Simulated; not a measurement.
Clusters of 5 atoms, binary: PBE-D4/def2-TZVPD single points on relaxed structures, gas phase. Each cluster is the lowest isomer that a short search found in that spin, judged at the geometry's level, and lower ones may exist. Core potentials for Te, no spin–orbit coupling. HOMO and LUMO are taken over both spins. Singlets are spin-restricted. A dash marks a value that wasn't run or was left out as unsound. The structures are stationary points that may keep the symmetry of their start.

```csv
species,atoms,state,geometry,HOMO (eV),LUMO (eV),gap (eV),lowest of the spins relaxed,point group (within 0.1 Å)
Ge2C3,5,singlet,PBE-D4/def2-SVP,-5.55,-3.73,1.82,–,D∞h
Te2Se3,5,singlet,PBE-D4/def2-SVP,-5.16,-3.55,1.60,–,Cs
Si4Ge⁻,5,doublet,B3LYP-D4/def2-SVPD,-0.71,–,–,"doublet, of doublet/quartet",C3v
Te4Se⁻,5,doublet,PBE-D4/def2-SVPD,-0.56,-0.14,0.43,–,–
```

The gap (eV) runs from 0.43 (Te4Se⁻) to 1.82 (Ge2C3).

Timing: 16 of the runs behind this (inputs of 5 atoms) took 1.6 s to 1.7 min of wall time each (median 16 s), on 4 threads of various Arm Neoverse and Intel Xeon processors. The hosts were shared, and the program was a development build.
